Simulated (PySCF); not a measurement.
A species of formula C7H9NSe has this rotational fingerprint, computed with PySCF, PBE0-D3(BJ)/def2-SVP geometry optimisation, gas phase:

```
Rotational constants : A = 2982, B = 698.0, C = 596.4 MHz
Dipole components    : |μa| = 2.03 D, |μb| = 1.03 D, |μc| = 0.40 D
Inertial defect      : -46.14 u·Å²
κ                    : -0.91
```

Task: Which structure is it? (One computed conformer of each.)
A. `[CH3:1]/[CH:2]=[C:3](/[CH3:4])[c:5]1[cH:6][se:7][cH:8][n:9]1` with C2–C3–C5–C6 180°
B. `[CH2:1]=[CH:2][c:3]1[cH:4][n:5][se:6][c:7]1[CH2:8][CH3:9]` with C1–C2–C3–C4 -11°, Se6–C7–C8–C9 97°
C. `[CH2:1]=[C:2]([Se:3][CH3:4])[n:5]1[cH:6][cH:7][cH:8][cH:9]1` with C1–C2–Se3–C4 -15°, C1–C2–N5–C6 140°

Result: C. It is C=C([Se]C)n1cccc1, a near-prolate asymmetric top, point group C1. The candidates at the same level (rigid rotor, commonest isotopes):

| SMILES | A (MHz) | B (MHz) | C (MHz) | μa (D) | μb (D) | μc (D) | Δ (u·Å²) | point group | rotor |
| --- | --- | --- | --- | --- | --- | --- | --- | --- | --- |
| C=C([Se]C)n1cccc1 | 2982 | 698.0 | 596.4 | 2.03 | 1.03 | 0.40 | -46.14 | C1 | near-prolate asymmetric top |
| C/C=C(/C)c1c[se]cn1 | 2572 | 661.5 | 529.6 | 0.89 | 0.69 | 0.00 | -6.26 | Cs | asymmetric top |
| C=Cc1cn[se]c1CC | 1596 | 983.0 | 639.9 | 1.46 | 2.41 | 0.42 | -41.06 | C1 | asymmetric top |

`C=Cc1cn[se]c1CC` has A 46 % too low; `C/C=C(/C)c1c[se]cn1` has A 14 % too low. No structure here is proved a minimum.

Time and hardware: 3 timed runs behind this (PBE0-D3(BJ)/def2-SVP geometry optimisation; inputs of 18 atoms) needed 2 to 10 min of wall time each, on one thread of Arm Neoverse V1 (where recorded). Some hosts were shared with other jobs.
